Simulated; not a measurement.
The rhenium ion Re2+, 73 electrons, occupied as [Xe] 4f14 5d5.

Method: scalar-relativistic Kohn-Sham, OLYP, spin-unpolarised, spherical densities, finite nucleus; Fermi nuclear charge, rms radius 5.3698 fm; computed with a radial shooting solver on a logarithmic mesh with Libxc functionals.

Energy parts (eV):
part                       energy
total                  -454280.12
kinetic                 501799.16
electron-nucleus      -1123106.83
Hartree                 176174.98
exchange-correlation     -9147.42

Orbitals (lengths in bohr, moments of r in powers of bohr):
orbital  occ.  eigenvalue (eV)   <1/r>
1s          2        -71646.47   88.71
2s          2        -12443.49   20.76
2p          6        -10865.70   18.75
3s          2        -2894.733   7.691
3p          6        -2429.235   7.087
3d         10        -1901.285   6.693
4s          2        -617.3560   3.276
4p          6        -464.5544   2.973
4d         10        -272.7504   2.651
5s          2        -102.0371   1.294
5p          6         -63.8043   1.092
4f         14         -59.5600   2.169
5d          5         -21.3092  0.7345

The highest occupied level is 5d at -21.309 eV. For comparison, the ionisation energy in NIST's Atomic Spectra Database is 27 eV (theoretical). In exact Kohn-Sham theory the highest level is minus the ionisation energy, but local and semilocal functionals leave it too shallow, through self-interaction and a potential that decays too fast; potentials with the right tail come closer. Summed over all electrons, <r^2> = 42.13 bohr^2, which gives a Langevin (diamagnetic) susceptibility term of -33.4 x 10^-6 cm^3/mol. The density falls to 0.001 e/bohr^3 at r = 3.71 bohr. The electron density at the nucleus is 1.649e+06 e/bohr^3 (large components only).

Beside tabulated values, note that spin-unpolarised runs miss the spin-polarisation part of the exchange energy of open shells.

Timing: the calculation behind this took 0.18 s on one thread (processor not recorded).
